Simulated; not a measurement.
input.yaml

```yaml
crystal:
  periodic: [false, false, false]
  atoms:
    - { symbol: Si, position_ang: [-0.64495, 1.05007, 0.079] }
    - { symbol: "N", position_ang: [0.69485, -0.08954, 0.25528] }
    - { symbol: C, position_ang: [0.55133, -1.32799, -0.20796] }
    - { symbol: S, position_ang: [-0.83237, -1.79982, -0.92709] }
    - { symbol: H, position_ang: [-0.89319, 1.25714, -1.34002] }
    - { symbol: H, position_ang: [-1.78404, 0.54703, 0.83239] }
    - { symbol: H, position_ang: [-0.04572, 2.22852, 0.71021] }
    - { symbol: H, position_ang: [1.57212, 0.15292, 0.69128] }
    - { symbol: H, position_ang: [-1.75292, -2.60562, -1.56559] }
magnetization:
  spin_polarized: true
basis:
  gaussian: { orbitals: "6-31G*" }
hamiltonian:
  xc: r2scan
  dispersion: d4
relax:
  f_tol: 0.02
  max_steps: 50
output:
  orbitals: {}
```

Run as:

```bash
$ dft run input.yaml --threads 2 --pin off --max-ram 3072MiB --backend cpu --events-out ev --progress --plain --runs-dir out
```

Hardware: 2 threads of Intel(R) Xeon(R) Platinum 8488C (Sapphire Rapids), on a shared host.

Roughly how long does this run take, and how much memory?

47 s, with a peak of 0.26 GiB, for 12 ionic steps.
